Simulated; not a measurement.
Values are calculated unless marked as measured or tabulated.
Rg3+, configuration [Rn] 5f14 6d7 7p1 (not the ground configuration).

Code: a radial shooting solver on a logarithmic mesh with Libxc functionals. Model: scalar-relativistic Kohn-Sham, LDA (Slater exchange, Perdew-Wang correlation), spin-polarised, spherical densities, finite nucleus; open shells are filled with parallel spins first (spin-orbit coupling, left out, can overturn this in heavy ions); Fermi nuclear charge, rms radius 6.05 fm (estimated from 0.836 A^(1/3) + 0.57 fm).

Energy parts (hartree):
| part | energy |
|---|---|
| total | -45756.6631 |
| kinetic | 60044.6905 |
| electron-nucleus | -121370.7639 |
| Hartree | 16217.6753 |
| exchange-correlation | -648.2649 |

Orbitals (lengths in bohr, moments of r in powers of bohr; r(max) is where P^2 peaks; r(90%) holds 90 % of the orbital's charge):
orbital  occ.  eigenvalue (hartree)      <r^4>      <r^2>  r(90%)    r(max)
1s up       1             -6886.240  6.610e-08  0.0001454  0.0190  0.005409
1s down     1             -6886.239  6.610e-08  0.0001454  0.0190  0.005409
2s up       1             -1396.429  8.096e-06   0.002116  0.0664   0.03495
2s down     1             -1396.424  8.096e-06   0.002116  0.0664   0.03495
2p up       3             -1057.126  9.649e-06   0.002182  0.0692   0.03225
2p down     3             -1057.122  9.649e-06   0.002182  0.0692   0.03225
3s up       1             -374.0755  0.0002880    0.01376   0.162    0.1010
3s down     1             -374.0729  0.0002880    0.01376   0.161    0.1010
3p up       3             -283.4348  0.0004216    0.01640   0.178    0.1093
3p down     3             -283.4323  0.0004216    0.01640   0.178    0.1093
3d up       5             -227.1888  0.0003395    0.01400   0.169   0.09049
3d down     5             -227.1852  0.0003395    0.01400   0.169   0.09049
4s up       1             -107.0119   0.005390    0.06151   0.334    0.2239
4s down     1             -107.0076   0.005390    0.06151   0.334    0.2239
4p up       3             -77.66781   0.008679    0.07754   0.376    0.2500
4p down     3             -77.66369   0.008678    0.07754   0.376    0.2500
4d up       5             -56.27607    0.01056    0.08364   0.397    0.2528
4d down     5             -56.27141    0.01056    0.08363   0.397    0.2528
4f up       7             -36.24346   0.009666    0.07580   0.390    0.2130
4f down     7             -36.23904   0.009664    0.07580   0.390    0.2130
5s up       1             -28.35620    0.07838     0.2378   0.648    0.4465
5s down     1             -28.34738    0.07838     0.2378   0.648    0.4465
5p up       3             -18.58818     0.1430     0.3188   0.754    0.5107
5p down     3             -18.57965     0.1429     0.3187   0.754    0.5108
5d up       5             -10.83555     0.2484     0.4116   0.869    0.5625
5d down     5             -10.82593     0.2476     0.4111   0.868    0.5625
6s up       1              -6.06362      1.408      1.003    1.33    0.8907
6s down     1              -6.02924      1.390     0.9969    1.33    0.8893
5f up       7              -3.74505     0.6476     0.6198    1.10    0.6261
5f down     7              -3.72796     0.6357     0.6154    1.10    0.6258
6p up       3              -3.47999      3.532      1.567    1.68     1.082
6p down     3              -3.42342      3.475      1.554    1.68     1.078
6d up       5              -1.54631      13.83      2.986    2.38     1.395
6d down     2              -1.47218      13.92      2.983    2.38     1.388
7p up       1              -0.93759      110.7      8.863    4.00     2.585
7p down     0              -0.87947      121.6      9.243    4.10     2.612

The highest occupied level is 7p up at -25.513 eV. Summed over all electrons, <r^2> = 59.03 bohr^2, which gives a Langevin (diamagnetic) susceptibility term of -46.8 x 10^-6 cm^3/mol. The spin density at the nucleus is -116.2 e/bohr^3 (1s -3.2, 2s -7.7, 3s 2.9, 4s 3.4, 5s -0.9, 6s -110.6). The density falls to 0.001 e/bohr^3 at r = 3.97 bohr.

Run time: the run behind this took 0.44 s on one thread (processor not recorded).
